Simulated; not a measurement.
GeH2Me(NMeEt) (C4H13GeN). Charge 0, multiplicity 1. Geometry B3LYP-D4/def2-SVP, basis def2-TZVP.

| run | HOMO (eV) | LUMO (eV) |
| --- | --- | --- |
| A | -4.90 | 0.68 |
| B | -6.14 | 1.35 |
| C | -5.97 | 1.05 |
| D | -4.67 | 0.25 |
| E | -7.22 | 1.68 |

The runs used BHLYP, PBE, PBE0, r2SCAN, r2SCAN0. Estimate which is which.

A r2SCAN (0 % exact exchange); B r2SCAN0 (25 % exact exchange); C PBE0 (25 % exact exchange); D PBE (0 % exact exchange); E BHLYP (50 % exact exchange). Exact exchange lowers occupied and raises empty levels; among semilocal functionals meta-GGAs tend to open the gap a little, and such runs are hard to tell apart. The gap grows from 4.92 eV (PBE) to 8.90 eV (BHLYP).

Run times: 5 timed runs behind this (inputs of 19 atoms) took 3.6 to 9.5 s of wall time each (median 6.5 s), on 4 threads of Arm Neoverse V2. The hosts were shared with other jobs. The program was a development build.
